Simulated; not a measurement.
One change: `BN(C)CN` becomes `CNCN`.

PBE0-D4/def2-TZVP geometries, multiplicity 1. Each molecule was computed in one conformer, which needn't be the lowest.

| property | `BN(C)CN` |
| --- | --- |
| HOMO energy (PBE/def2-TZVPP) / eV | -5.95 |
| HOMO–LUMO gap (ωB97M-V/def2-TZVPP) / eV | 11.62 |
| size of the dipole moment (ωB97M-V/def2-TZVPP) / D | 1.17 |
| HOMO energy (ωB97M-V/def2-TZVPP) / eV | -9.83 |
| HOMO energy (PBE0/def2-TZVPP) / eV | -7.44 |
| size of the dipole moment (B3LYP/def2-TZVPP) / D | 1.18 |

Problem. Give the same properties after the change, and the shifts. (Estimate.)

Solution. Computed: 
| property | `CNCN` | shift |
| --- | --- | --- |
| HOMO energy (PBE/def2-TZVPP) / eV | -5.12 | 0.83 |
| HOMO–LUMO gap (ωB97M-V/def2-TZVPP) / eV | 11.45 | -0.17 |
| size of the dipole moment (ωB97M-V/def2-TZVPP) / D | 1.46 | 0.29 |
| HOMO energy (ωB97M-V/def2-TZVPP) / eV | -8.94 | 0.89 |
| HOMO energy (PBE0/def2-TZVPP) / eV | -6.55 | 0.89 |
| size of the dipole moment (B3LYP/def2-TZVPP) / D | 1.43 | 0.25 |

With PBE0 the HOMO rises by 0.89 eV and the LUMO rises by 1.02 eV, so the gap widens by about 0.13 eV. PBE moves the HOMO by 0.83 eV and ωB97M-V by 0.89 eV. Dipoles are sizes alone; their direction can turn.

B3LYP here is the variant with VWN-RPA as its local correlation; programs differ in this.

Positive LUMOs are unbound, so they and the gaps depend on the basis.

Wall times of runs on species here (12 to 14 atoms): PBE0-D4/def2-TZVPP single point (2 runs), 1.2 to 3.7 s each on 2 to 4 threads; wB97M-V/def2-TZVPP single point (2 runs), 4 to 16 s each on 2 to 4 threads; PBE0-D4/def2-TZVP relaxation (2 runs), 10 to 25 s each on 2 to 4 threads; PBE0-D4/def2-TZVP vibrational analysis, 2.9 min on 2 threads. They ran on AMD EPYC 9R45 or Arm Neoverse V1. The hosts were shared with other jobs. The program was a development build.
